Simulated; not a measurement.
Results of a calculation; reference values are marked as such.
All-electron atom: Ac21+ in [Xe] 4f14. Code: a radial shooting solver on a logarithmic mesh with Libxc functionals. Model: Dirac Kohn-Sham, PBE, spin-unpolarised, spherical densities, finite nucleus; Fermi nuclear charge, rms radius 5.6697 fm.

Normalised radial functions P(r) = r R(r) (large component), r in bohr:

r           4f5/2   4f7/2    5p3/2
0.0009576  0.0000  0.0000   0.0027
0.001247   0.0000  0.0000   0.0043
0.001624   0.0000  0.0000   0.0070
0.002114   0.0000  0.0000   0.0113
0.002753   0.0000  0.0000   0.0180
0.003613   0.0000  0.0000   0.0290
0.004705   0.0000  0.0000   0.0454
0.006127   0.0001  0.0000   0.0701
0.007978   0.0002  0.0001   0.1059
0.01039    0.0004  0.0003   0.1556
0.01353    0.0010  0.0008   0.2205
0.01761    0.0026  0.0021   0.2968
0.02293    0.0064  0.0054   0.3720
0.02986    0.0153  0.0134   0.4190
0.03889    0.0354  0.0319   0.3954
0.05063    0.0786  0.0722   0.2550
0.06593    0.1650  0.1541  -0.0179
0.08654    0.3292  0.3119  -0.3652
0.1127     0.5892  0.5651  -0.5775
0.1467     0.9487  0.9196  -0.4393
0.1911     1.3465  1.3179   0.0961
0.2488     1.6490  1.6292   0.6935
0.324      1.7028  1.6982   0.7799
0.4218     1.4471  1.4578   0.0989
0.5493     0.9831  1.0014  -0.8949
0.7153     0.5094  0.5255  -1.4053
0.9314     0.1859  0.1947  -1.1207
1.213      0.0428  0.0456  -0.5106
1.579      0.0053  0.0058  -0.1250
2.056      0.0003  0.0003  -0.0142

4f5/2: eigenvalue -759.39 eV, 0 radial nodes, <r> = 0.368 bohr, 90 % of the charge inside 0.571 bohr. 4f7/2: eigenvalue -750.16 eV, 0 radial nodes, <r> = 0.373 bohr, 90 % of the charge inside 0.578 bohr. 5p3/2: eigenvalue -577.16 eV, 3 radial nodes at r = 0.0650, 0.184, 0.433 bohr, <r> = 0.758 bohr, 90 % of the charge inside 1.06 bohr.

Timing: the calculation behind this took 0.15 s (wall time) on one thread (processor not recorded).
